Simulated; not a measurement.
Results of a calculation; reference values are marked as such.
Problem. The mean radii <r> (bohr) of the occupied orbitals of an atom or ion are listed with their occupations. Level of theory: non-relativistic Kohn-Sham, TPSS, spin-polarised, spherical densities, point nucleus; meta-GGA in the generalised Kohn-Sham scheme (a radial shooting solver on a logarithmic mesh with Libxc functionals).

| orbital | occ. | <r> |
|---|---|---|
| 1s down | 1 | 0.01467 |
| 1s up | 1 | 0.01467 |
| 2s up | 1 | 0.06113 |
| 2s down | 1 | 0.06113 |
| 2p up | 3 | 0.05149 |
| 2p down | 3 | 0.05149 |
| 3s up | 1 | 0.1508 |
| 3s down | 1 | 0.1508 |
| 3p up | 3 | 0.1426 |
| 3p down | 3 | 0.1426 |
| 3d up | 5 | 0.1230 |
| 3d down | 5 | 0.1230 |
| 4s up | 1 | 0.3143 |
| 4s down | 1 | 0.3142 |
| 4p up | 3 | 0.3118 |
| 4p down | 3 | 0.3118 |
| 4d up | 5 | 0.3040 |
| 4d down | 5 | 0.3040 |
| 4f up | 7 | 0.2833 |
| 4f down | 7 | 0.2833 |
| 5s up | 1 | 0.6068 |
| 5s down | 1 | 0.6066 |
| 5p up | 3 | 0.6197 |
| 5p down | 3 | 0.6196 |
| 5d up | 5 | 0.6475 |
| 5d down | 5 | 0.6474 |
| 5f up | 1 | 0.7000 |

Name the element and its charge. Open shells, if any, are filled with parallel spins first.

Solution. Z = 103, lawrencium, charge +24: Lr24+ in [Xe] 4f14 5d10 5f1. The 1s radius gives Z: for a bare nucleus <r> = 1.5/Z, 0.01456 bohr for Z = 103, and screening makes it slightly larger (0.01467 here). The occupations add up to 79, and the charge is Z minus that.

Cost: the run behind this took 0.23 s (wall time) on one thread (processor not recorded).
